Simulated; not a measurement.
Ideal-gas functions of `[C]#C[SiH2]N` radical at 500 K and 1 bar, from a frequency run at PBE0-D4/def2-TZVP.

Molar mass 70.15 g/mol, point group Cs (symmetry number 1), electronic degeneracy 2, moments of inertia 28.409, 146.396, 165.939 u Å². Harmonic wavenumbers (cm⁻¹, unscaled): 128, 153, 218, 298, 422, 536, 610, 752, 865, 891, 913, 928, 1585, 2141, 2250, 2255, 3603, 3696.

Use S(trans) = R[1.5 ln M + 2.5 ln T − 1.1517]; rotational temperatures θ = 24.2544 K / I; S(rot) = R[ln(√π/σ · √(T³/θAθBθC)) + 1.5]; for each mode x = 1.438777 ν̃/T, S = R[x/(eˣ − 1) − ln(1 − e⁻ˣ)] and H = RT x/(eˣ − 1); 1 cm⁻¹ = 0.0119627 kJ/mol; R = 8.31446 J/(mol·K).

By hand: the entropy, in J/(mol·K).

Translation 172.6. Rotation: θ = 0.8538, 0.1657, 0.1462 K, giving 110.9. Vibration, mode by mode: 16.67, 15.20, 12.33, 9.84, 7.19, 5.49, 4.63, 3.35, 2.59, 2.44, 2.33, 2.25, 0.49, 0.13, 0.10, 0.09, 0.00, 0.00, in all 85.1. Electronic 5.8. Sum 374.4 J/(mol·K).

By hand: H − E and G − E in kJ/mol, counted from the electronic energy.

Zero-point energy ½ × 22244 × 0.0119627 = 133.0; thermal vibration 22.8; translation, rotation and pV give 4 RT = 16.6. H − E = 172.4 kJ/mol, and G − E = 172.4 − 500 × 374.4/1000 = -14.8 kJ/mol.

Vibration gives 23 % of the entropy, 16.7 J/(mol·K) of it from the mode under 150 cm⁻¹: soft modes count most, and the harmonic formula is weakest for them. The sum counts one conformer and one mirror image; others add a mixing term.

Wall times of runs on this molecule (8 atoms): PBE0-D4/def2-TZVP relaxation, 43 s; PBE0-D4/def2-TZVP vibrational analysis, 2 min. They ran on 2 threads of AMD EPYC 7R13. The hosts were shared, so the times are rough. The program was a development build.
